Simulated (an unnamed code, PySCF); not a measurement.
C2H2BO, SMILES `C#C[B-]O` (lower singlet) (charge -1, multiplicity 1). This singlet lies 0.37 eV below the relaxed triplet at the level B3LYP-D3(BJ)/def2-TZVPD (PySCF).

Computed with r2SCAN/aug-cc-pVTZ // B3LYP-D3(BJ)/def2-TZVPD run with the unnamed code.

Unnamed-code input:
```yaml
crystal:
  periodic: [false, false, false]
  atoms:
    - { symbol: C, position_ang: [1.575781, 0.241379, -0.043247] }
    - { symbol: C, position_ang: [0.457283, -0.250885, 0.059306] }
    - { symbol: B, position_ang: [-0.893235, -0.970833, 0.159837] }
    - { symbol: O, position_ang: [-1.992496, -0.181302, 0.493407] }
    - { symbol: H, position_ang: [2.617923, 0.400305, -0.193807] }
    - { symbol: H, position_ang: [-1.765254, 0.761339, 0.627001] }
basis:
  gaussian: { orbitals: aug-cc-pVTZ }
hamiltonian:
  xc: r2scan
total_charge: -1
```

Output:

```
Functional definition: r2SCAN
976 factors; their error is unknown
mean field evaluation 1: about -4821.6766 eV, gradient 4.3e1 eV
mean field evaluation 2: about -4798.2874 eV, gradient 8.2e1 eV
mean field evaluation 4: about -4825.7929 eV, gradient 1.9e1 eV
mean field evaluation 8: about -4826.7823 eV, gradient 3.7e-1 eV
mean field evaluation 16: about -4826.7663 eV, gradient 2.1e-4 eV
mean field evaluation 32: about -4826.5264 eV, gradient 4.1e0 eV
mean field -4826.76627971 eV, -177.3803890798 hartree, gradient 2.0e-5 eV, S^2 0.000000; 3 other end points of the search recorded, 0 dependent functions left out
reference -4826.76629683 eV, -177.3803897089 hartree; 14, 14 occupied and 216, 216 virtual orbitals, 976 factors
Total energy: -4826.76629683 eV, -177.3803897089 hartree
```
